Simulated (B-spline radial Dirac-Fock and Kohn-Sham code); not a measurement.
Total and shell-resolved photoionisation of Bh

System: atomic bohrium in the configuration [Rn] 5f14 6d5 7s2 (predicted ground configuration).

These are calculated numbers from a radial finite-basis atomic code; the model is independent-particle photoionisation in a Dirac-Hartree-Slater potential with a Latter tail, all multipoles, thresholds from Dirac-Fock ΔSCF.

Computed thresholds (eV): K 168842.0, L1 33783.9, L2 32738.6, L3 24456.0, M1 9013.9, M2 8529.9, M3 6534.4, M4 5799.3, M5 5442.5, N1 2543.5, N2 2313.5, N3 1751.5, N4 1395.7, N5 1300.6, N6 831.5, N7 804.8, O1 637.7, O2 537.2, O3 385.4, O4 237.9, O5 215.5, O6 43.69, O7 39.69, P1 108.1, P2 72.89, P3 44.34, P4 8.02, P5 6.61, Q1 8.71.

```csv
photon energy (eV),total (b),K (%),L (%),M (%),N (%),O (%),P (%),Q (%)
21.22,3.393e+07,–,–,–,–,–,95.4,4.6
60,7.805e+06,–,–,–,–,28.1,70.9,1.0
80,1.195e+07,–,–,–,–,60.8,38.8,0.3
100,1.955e+07,–,–,–,–,86.6,13.3,0.1
150,2.054e+07,–,–,–,–,95.6,4.4,0.1
200,4.582e+06,–,–,–,–,90.7,9.2,0.2
300,827800,–,–,–,–,77.9,21.6,0.5
400,1.004e+06,–,–,–,–,88.6,11.1,0.3
600,1.108e+06,–,–,–,–,94.1,5.8,0.1
800,916800,–,–,–,–,95.0,4.9,0.1
1000,4.153e+06,–,–,–,82.9,16.3,0.8,0.0
1253.6,2.643e+06,–,–,–,80.5,18.5,0.9,0.0
1486.9,2.308e+06,–,–,–,83.1,16.1,0.8,0.0
2000,1.356e+06,–,–,–,83.0,16.1,0.9,0.0
2984.4,580400,–,–,–,82.1,16.8,1.1,0.0
4000,296000,–,–,–,81.2,17.4,1.3,0.0
5414.7,145100,–,–,–,80.1,18.3,1.6,0.0
6000,341900,–,–,66.7,26.5,6.1,0.6,0.0
8047.8,188400,–,–,70.5,23.3,5.6,0.6,0.0
9251.7,145400,–,–,73.0,21.3,5.2,0.6,0.0
12000,76090,–,–,72.9,21.2,5.3,0.6,0.0
15000,43490,–,–,72.8,21.1,5.4,0.7,0.0
17479.3,29560,–,–,72.8,21.0,5.4,0.7,0.0
22162.9,16140,–,–,72.8,20.9,5.5,0.8,0.0
30000,16360,–,54.6,33.0,9.5,2.5,0.4,0.0
40000,13150,–,73.0,19.6,5.6,1.5,0.2,0.0
59318.2,4862,–,73.8,19.0,5.4,1.5,0.3,0.0
80000,2250,–,74.1,18.8,5.4,1.5,0.3,0.0
100000,1260,–,74.2,18.7,5.3,1.5,0.3,0.0
150000,438.2,–,74.3,18.6,5.3,1.5,0.3,0.0
200000,745.5,72.1,20.8,5.2,1.5,0.4,0.1,0.0
```
